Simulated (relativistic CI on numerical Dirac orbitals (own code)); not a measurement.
## Energy levels of Rn³⁸⁺

Computed by Dirac-Coulomb-Breit CI, separate exchange-only KLI orbitals for each configuration, QED by a radiative potential, unscaled Slater integrals (own radial code, finite nucleus).

CI space (outside the closed core [Ar] 3d10): 4s2 4p6 4d10 4f2, 4s2 4p6 4d9 4f3, 4s2 4p6 4d10 4f 5s, 4s2 4p5 4d10 4f3, 4s2 4p6 4d10 4f 5p, 4s2 4p6 4d10 5s2, 4s 4p6 4d10 4f3, 4s2 4p6 4d10 5s 5p, 4s2 4p6 4d10 4f 5d, 4s2 4p6 4d9 4f2 5s, 4s2 4p6 4d10 5p2, 4s2 4p6 4d10 5s 5d, 4s2 4p6 4d10 4f 5f, 4s2 4p6 4d9 4f2 5p, 4s2 4p6 4d10 5p 5d, 4s2 4p6 4d10 4f 5g, 4s2 4p6 4d10 4f 6s, 4s2 4p6 4d10 5d2, 4s2 4p6 4d10 4f 6p, 4s2 4p5 4d10 4f2 5s, 4s2 4p6 4d10 4f 6d, 4s2 4p6 4d10 4f 6g, 4s2 4p6 4d10 4f 7s, 4s 4p6 4d10 4f 5s2, 4s 4p6 4d10 4f 5p2. Double excitations out of closed p, d and f shells are left out; levels of such configurations are missing from the list, as are those of other unlisted configurations, and high levels can miss mixing partners.

The lowest level is 4s2 4p6 4d10 4f2 3H_4, with 83 % of that term; Hund's rules for 4s2 4p6 4d10 4f2 give 3H with J = 4, in agreement.

```
No.     Configuration  Term   J  E (cm⁻¹)    %        jj configuration (%)
  1  4s2 4p6 4d10 4f2    3H   4         0   83                4f5/2^2 (99)
  2  4s2 4p6 4d10 4f2    3F   2     30462   77                4f5/2^2 (94)
  3  4s2 4p6 4d10 4f2    3H   5     74399  100           4f5/2 4f7/2 (100)
  4  4s2 4p6 4d10 4f2    1G   4     91625   45            4f5/2 4f7/2 (99)
  5  4s2 4p6 4d10 4f2    3F   3     93264  100           4f5/2 4f7/2 (100)
  6  4s2 4p6 4d10 4f2    3P   0    114750   83                4f5/2^2 (92)
  7  4s2 4p6 4d10 4f2    3H   6    122918   69            4f5/2 4f7/2 (69)
  8  4s2 4p6 4d10 4f2    3P   2    138210   44            4f5/2 4f7/2 (91)
  9  4s2 4p6 4d10 4f2    3P   1    161254  100           4f5/2 4f7/2 (100)
 10  4s2 4p6 4d10 4f2    3F   4    173572   58               4f7/2^2 (100)
 11  4s2 4p6 4d10 4f2    1I   6    183247   69                4f7/2^2 (69)
 12  4s2 4p6 4d10 4f2    3P   2    224750   53                4f7/2^2 (96)
 13  4s2 4p6 4d10 4f2    1S   0    324097   83                4f7/2^2 (92)
 14      4d9 4f3(4I°)   5H°   4   2072258   34        4d5/2^5 4f5/2^3 (89)
 15      4d9 4f3(4I°)   5H°   3   2072322   44        4d5/2^5 4f5/2^3 (82)
 16      4d9 4f3(4I°)   5G°   2   2079951   82        4d5/2^5 4f5/2^3 (81)
 17      4d9 4f3(4I°)   5I°   5   2092899   27        4d5/2^5 4f5/2^3 (85)
 18      4d9 4f3(2D°)   3D°   2   2109059   25        4d5/2^5 4f5/2^3 (87)
 19      4d9 4f3(4I°)   5K°   6   2113025   27        4d5/2^5 4f5/2^3 (89)
 20      4d9 4f3(4I°)   3L°   7   2113631   36        4d5/2^5 4f5/2^3 (90)
 21      4d9 4f3(4F°)   5D°   1   2118737   35        4d5/2^5 4f5/2^3 (83)
 22      4d9 4f3(2D°)   3F°   4   2136052   23        4d5/2^5 4f5/2^3 (70)
 23      4d9 4f3(4I°)   5H°   5   2137331   37  4d5/2^5 4f5/2^2 4f7/2 (84)
 24      4d9 4f3(4F°)   5F°   3   2144138   30  4d5/2^5 4f5/2^2 4f7/2 (51)
 25      4d9 4f3(4G°)   5D°   0   2146587   77        4d5/2^5 4f5/2^3 (58)
 26      4d9 4f3(4I°)   5G°   4   2151109   35  4d5/2^5 4f5/2^2 4f7/2 (72)
 27      4d9 4f3(4I°)   5H°   6   2153540   41  4d5/2^5 4f5/2^2 4f7/2 (76)
 28      4d9 4f3(4I°)   5G°   3   2154725   42  4d5/2^5 4f5/2^2 4f7/2 (86)
 29      4d9 4f3(2K°)   3H°   4   2157312   32  4d5/2^5 4f5/2^2 4f7/2 (88)
 30      4d9 4f3(4S°)   5D°   3   2160686   27  4d5/2^5 4f5/2^2 4f7/2 (54)
 31      4d9 4f3(4I°)   5L°   8   2162186   53  4d5/2^5 4f5/2^2 4f7/2 (95)
 32      4d9 4f3(4I°)   5K°   7   2169341   40  4d5/2^5 4f5/2^2 4f7/2 (88)
 33      4d9 4f3(4F°)   5D°   2   2174929   36  4d5/2^5 4f5/2^2 4f7/2 (82)
 34      4d9 4f3(4I°)   3I°   5   2176815   27  4d5/2^5 4f5/2^2 4f7/2 (94)
 35      4d9 4f3(2G°)   3F°   3   2177942   30  4d5/2^5 4f5/2^2 4f7/2 (73)
 36      4d9 4f3(4F°)   5G°   5   2182476   35  4d5/2^5 4f5/2^2 4f7/2 (83)
 37      4d9 4f3(4F°)   5G°   6   2184372   40  4d5/2^5 4f5/2^2 4f7/2 (70)
 38      4d9 4f3(4F°)   5F°   4   2185794   22  4d5/2^5 4f5/2^2 4f7/2 (87)
 39      4d9 4f3(4I°)   5L°   9   2187099   47  4d5/2^5 4f5/2^2 4f7/2 (76)
 40      4d9 4f3(4D°)   5S°   2   2187918   25  4d5/2^5 4f5/2^2 4f7/2 (90)
 41      4d9 4f3(2K°)   3H°   5   2189051   32  4d5/2^5 4f5/2^2 4f7/2 (70)
 42      4d9 4f3(4G°)   5H°   7   2193714   36  4d5/2^5 4f5/2^2 4f7/2 (68)
 43      4d9 4f3(4G°)   5G°   3   2193761   24        4d5/2^5 4f5/2^3 (53)
 44      4d9 4f3(4S°)   5D°   4   2195034   35  4d5/2^5 4f5/2^2 4f7/2 (84)
 45      4d9 4f3(4F°)   5P°   1   2198201   27  4d5/2^5 4f5/2^2 4f7/2 (49)
 46      4d9 4f3(2K°)   3M°  10   2200340   44  4d5/2^5 4f5/2^2 4f7/2 (79)
 47      4d9 4f3(4I°)   3K°   6   2201082   34  4d5/2^5 4f5/2^2 4f7/2 (89)
 48      4d9 4f3(4G°)   5D°   1   2202123   52  4d5/2^5 4f5/2^2 4f7/2 (62)
 49      4d9 4f3(4G°)   3I°   5   2203368   24  4d5/2^5 4f5/2^2 4f7/2 (47)
 50      4d9 4f3(2G°)   3I°   7   2206437   34  4d5/2^5 4f5/2^2 4f7/2 (92)
 51      4d9 4f3(4G°)   5G°   2   2207274   23        4d5/2^5 4f5/2^3 (46)
 52      4d9 4f3(4I°)   5K°   8   2209228   27  4d5/2^5 4f5/2^2 4f7/2 (72)
 53      4d9 4f3(2H°)   3F°   2   2210561   38  4d5/2^5 4f5/2^2 4f7/2 (65)
 54      4d9 4f3(2G°)   3H°   6   2210677   26  4d5/2^5 4f5/2^2 4f7/2 (86)
 55      4d9 4f3(4S°)   5D°   4   2211243   21  4d5/2^5 4f5/2^2 4f7/2 (73)
 56      4d9 4f3(4F°)   3G°   3   2220531   25  4d5/2^5 4f5/2^2 4f7/2 (81)
 57      4d9 4f3(4F°)   5H°   6   2222229   34  4d5/2^5 4f5/2^2 4f7/2 (74)
 58      4d9 4f3(4D°)   3P°   0   2223301   48  4d5/2^5 4f5/2^2 4f7/2 (61)
 59      4d9 4f3(4S°)   3D°   2   2225126   27  4d5/2^5 4f5/2^2 4f7/2 (84)
 60      4d9 4f3(4F°)   3H°   4   2225561   20        4d5/2^5 4f5/2^3 (45)
 61      4d9 4f3(2H°)   3K°   8   2232850   33  4d5/2^5 4f5/2^2 4f7/2 (70)
 62      4d9 4f3(2D°)   3F°   4   2234507   29  4d5/2^5 4f5/2 4f7/2^2 (84)
 63      4d9 4f3(2G°)   3F°   2   2236287   36  4d5/2^5 4f5/2^2 4f7/2 (85)
 64      4d9 4f3(2G°)   1H°   5   2237300   22  4d5/2^5 4f5/2^2 4f7/2 (53)
 65      4d9 4f3(2K°)   3I°   6   2241706   38  4d5/2^5 4f5/2 4f7/2^2 (52)
 66      4d9 4f3(4I°)   3G°   4   2241849   33  4d5/2^5 4f5/2 4f7/2^2 (62)
 67      4d9 4f3(2D°)   3S°   1   2243687   29  4d5/2^5 4f5/2^2 4f7/2 (69)
 68      4d9 4f3(4I°)   5L°   9   2244071   33  4d5/2^5 4f5/2 4f7/2^2 (74)
 69      4d9 4f3(2G°)   3D°   1   2244926   55  4d5/2^5 4f5/2^2 4f7/2 (92)
 70      4d9 4f3(2I°)   3G°   3   2247021   40  4d5/2^5 4f5/2^2 4f7/2 (79)
```

Energies count from the lowest computed level; ° marks odd parity. Percentages are summed over parent terms; the parents shown are those of the largest component, closed shells are left out there. Filled j subshells are mostly left out of the jj labels.

The mean weight of the leading LS term, summed over parents, in these 70 levels is 42 %, and that of the leading jj configuration (from the same eigenvectors) 78 %, so jj coupling describes them better and the LS labels are nominal.

At this charge energies of transitions that change n are usually good to better than 1 %, and those within a shell (Δn = 0) to a few per cent. Terms inside the open d or f shell come out 10 to 20 % too wide with unscaled integrals.

LS names give the leading component of a level, which can be under half, so a name can repeat, a term be missing and a line seem to break the LS rules.

The run behind this took 5.1 s on one thread of Arm Neoverse N1. The host was shared with other jobs.
